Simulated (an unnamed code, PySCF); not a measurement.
CH7ClOSi3, SMILES [Si@H]1([SiH2][C@H](O)[SiH2]1)Cl. Atoms are numbered in the order given.

```xyz
13

O     -1.6934     0.0577     1.2493
C     -1.6646    -0.7475     0.0714
Si    -0.0489    -1.7612     0.2888
Si     1.1252     0.1123    -0.5199
Cl     1.6679     1.5294     0.9016
Si    -1.0571     0.3745    -1.3733
H     -2.2814     0.8083     1.1056
H     -2.5937    -1.3278    -0.0803
H      0.0271    -2.8303    -0.7600
H      0.1463    -2.3478     1.6464
H      2.2788    -0.0633    -1.4488
H     -1.7431     1.7061    -1.3611
H     -1.2013    -0.2623    -2.7213
```
Charge 0, spin multiplicity 1.

The structure is a stationary point at PBE0-D3(BJ)/def2-SVP. The structure was generated by enumeration; whether it is a known compound was not checked. The values are those of a single conformer.

Two levels are set side by side: PBE-D3(BJ)/def2-SVP (unnamed code) and PBE0-D3(BJ)/def2-SVP (unnamed code). Each level has its own optimised geometry; the coordinates shown are those of the second. Frequencies come from the Hessian of PySCF at each geometry. Differences are taken from unrounded values.

```csv
quantity,PBE0-D3(BJ)
mean bond length (Å),1.663
bond O1–C2 (Å),1.427
bond C2–Si3 (Å),1.920
bond C2–Si6 (Å),1.927
bond Si3–Si4 (Å),2.354
bond Si4–Cl5 (Å),2.079
bond Si4–Si6 (Å),2.358
bond O1–H7 (Å),0.964
bond C2–H8 (Å),1.106
bond Si3–H9 (Å),1.500
bond Si3–H10 (Å),1.492
bond Si4–H11 (Å),1.491
bond Si6–H12 (Å),1.498
bond Si6–H13 (Å),1.498
highest harmonic wavenumber (cm⁻¹),3846
mean harmonic wavenumber (cm⁻¹),1020
zero-point energy (kcal/mol),48.11
```

**Question.** What does PBE-D3(BJ) give, and how far is it from PBE0-D3(BJ)? (Estimate from the structure and the level; the computed values follow.)

**Answer.** 
```tsv
quantity	PBE-D3(BJ)	PBE-D3(BJ) minus PBE0-D3(BJ)
mean bond length (Å)	1.675	0.012
bond O1–C2 (Å)	1.443	0.016
bond C2–Si3 (Å)	1.931	0.012
bond C2–Si6 (Å)	1.939	0.012
bond Si3–Si4 (Å)	2.366	0.011
bond Si4–Cl5 (Å)	2.093	0.014
bond Si4–Si6 (Å)	2.369	0.011
bond O1–H7 (Å)	0.977	0.013
bond C2–H8 (Å)	1.115	0.009
bond Si3–H9 (Å)	1.510	0.011
bond Si3–H10 (Å)	1.503	0.012
bond Si4–H11 (Å)	1.504	0.012
bond Si6–H12 (Å)	1.510	0.012
bond Si6–H13 (Å)	1.509	0.012
highest harmonic wavenumber (cm⁻¹)	3656	-190
mean harmonic wavenumber (cm⁻¹)	980	-40
zero-point energy (kcal/mol)	46.24	-1.88
```

GGA bonds tend to be longer and softer than those of functionals with exact exchange. Differences between two approximate levels are no errors against the true value.
